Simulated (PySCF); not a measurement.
Isomers of C12H27P.

All values: PBE0/pcSseg-1 (PySCF) at PBE0-D3(BJ)/def2-SVP geometries, gas phase, one conformer each.

Question: Rank by the highest Hirshfeld charge on any atom, highest value first.
A. `[CH3:1][CH:2]([CH3:3])[CH2:4][P:5]([CH2:6][CH:7]([CH3:8])[CH3:9])[CH2:10][CH:11]([CH3:12])[CH3:13]` with C1–C2–C4–P5 -171°, C2–C4–P5–C6 -176°, C4–P5–C6–C7 80°, P5–C6–C7–C8 -173°, C4–P5–C10–C11 -176°
B. `[CH3:1][CH2:2][C@H:3]([CH3:4])[P:5]([C@@H:6]([CH3:7])[CH2:8][CH3:9])[C@@H:10]([CH3:11])[CH2:12][CH3:13]` with C1–C2–C3–C4 -72°, C2–C3–P5–C6 179°, C3–P5–C6–C7 55°, P5–C6–C8–C9 167°, C3–P5–C10–C11 -18°
C. `[CH3:1][CH2:2][CH2:3][CH2:4][P:5]([CH2:6][CH2:7][CH2:8][CH3:9])[CH2:10][CH2:11][CH2:12][CH3:13]` with C1–C2–C3–C4 179°, C2–C3–C4–P5 173°, C3–C4–P5–C6 71°, C4–P5–C6–C7 -96°, P5–C6–C7–C8 -179°

Answer: A (+0.181 e), B (+0.164 e), C (+0.145 e).

All values together:

```
                             SMILES  μ (D)  HOMO (eV)  LUMO (eV)  lowest IAO charge (e)  highest IAO charge (e)  lowest Hirshfeld charge (e)  highest Hirshfeld charge (e)
              CC(C)CP(CC(C)C)CC(C)C   1.10      -6.21       1.15             -0.426 (C)              +0.461 (P)                   -0.121 (C)                    +0.181 (P)
CC[C@H](C)P([C@@H](C)CC)[C@@H](C)CC   1.21      -6.04       1.12             -0.411 (C)              +0.423 (P)                   -0.121 (C)                    +0.164 (P)
              CCCCP(CC(C)C)C(C)(C)C   1.19      -6.17       1.13             -0.426 (C)              +0.440 (P)                   -0.121 (C)                    +0.166 (P)
        CC(C)(C)P(C(C)(C)C)C(C)(C)C   1.16      -5.88       1.29             -0.402 (C)              +0.362 (P)                   -0.124 (C)                    +0.156 (P)
                    CCCCP(CCCC)CCCC   1.26      -6.26       1.26             -0.429 (C)              +0.470 (P)                   -0.114 (C)                    +0.145 (P)
```

Conformers: `[CH3:1][CH:2]([CH3:3])[CH2:4][P:5]([CH2:6][CH:7]([CH3:8])[CH3:9])[CH2:10][CH:11]([CH3:12])[CH3:13]` with C1–C2–C4–P5 -171°, C2–C4–P5–C6 -176°, C4–P5–C6–C7 80°, P5–C6–C7–C8 -173°, C4–P5–C10–C11 -176°; `[CH3:1][CH2:2][C@H:3]([CH3:4])[P:5]([C@@H:6]([CH3:7])[CH2:8][CH3:9])[C@@H:10]([CH3:11])[CH2:12][CH3:13]` with C1–C2–C3–C4 -72°, C2–C3–P5–C6 179°, C3–P5–C6–C7 55°, P5–C6–C8–C9 167°, C3–P5–C10–C11 -18°; `[CH3:1][CH2:2][CH2:3][CH2:4][P:5]([CH2:6][CH:7]([CH3:8])[CH3:9])[C:10]([CH3:11])([CH3:12])[CH3:13]` with C1–C2–C3–C4 179°, C2–C3–C4–P5 -178°, C3–C4–P5–C6 156°, C4–P5–C6–C7 -85°, P5–C6–C7–C8 -68°; `[CH3:1][CH2:2][CH2:3][CH2:4][P:5]([CH2:6][CH2:7][CH2:8][CH3:9])[CH2:10][CH2:11][CH2:12][CH3:13]` with C1–C2–C3–C4 179°, C2–C3–C4–P5 173°, C3–C4–P5–C6 71°, C4–P5–C6–C7 -96°, P5–C6–C7–C8 -179°.

Cost: 5 timed runs behind this (PBE0/pcSseg-1 NMR shielding; inputs of 40 atoms) took 2 to 3.5 min of wall time each (median 3.1 min), on one thread of Arm Neoverse V1 or Intel Xeon 6975P-C. The hosts were shared with other jobs.
